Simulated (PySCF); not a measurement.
**A small calculation by hand: chemical shift, span and skew from a shielding tensor**

C5H6O, SMILES C([C@@H]1OC=C1)=C. Atoms are numbered in the order given.

```xyz
12

C      1.9825     0.2640     0.7525
C      1.3754    -0.0548    -0.3898
C     -0.0691     0.2058    -0.6798
C     -1.0466    -0.9603    -0.6220
C     -1.6156    -0.3119     0.4018
O     -0.7903     0.7913     0.4492
H      1.4301     0.7539     1.5591
H      3.0425     0.0442     0.9097
H      1.9291    -0.5410    -1.2029
H     -0.1942     0.8594    -1.5608
H     -1.1930    -1.8862    -1.1720
H     -2.4517    -0.4171     1.0979
```

The structure is a stationary point at ωB97X-D3(BJ)/def2-SVP. The structure was generated by enumeration; whether it is a known compound was not checked. The values are those of a single conformer.

GIAO shieldings from KT2/pcSseg-1 run with PySCF, non-relativistic, no solvent. The symmetric part of the tensor of C2 has the principal values -56.5, 61.0, 143.3 ppm. The same nucleus in TMS has σ = 185.1 ppm at this level (PySCF, at its B3LYP-D3(BJ)/def2-TZVP geometry).

Question: Work out the isotropic shielding, the ¹³C shift against TMS, the span and the skew.

Answer: 
σ(iso) = (σ11 + σ22 + σ33)/3 = 49.3 ppm. δ = σ(ref) − σ(iso) = 185.1 − (49.3) = 135.8 ppm.
Span Ω = σ33 − σ11 = 199.8 ppm. Skew κ = 3(σ(iso) − σ22)/Ω = -0.18. Tumbling in solution averages the tensor to δ; in a static solid the shielding alone would spread this spin-1/2 line over Ω.
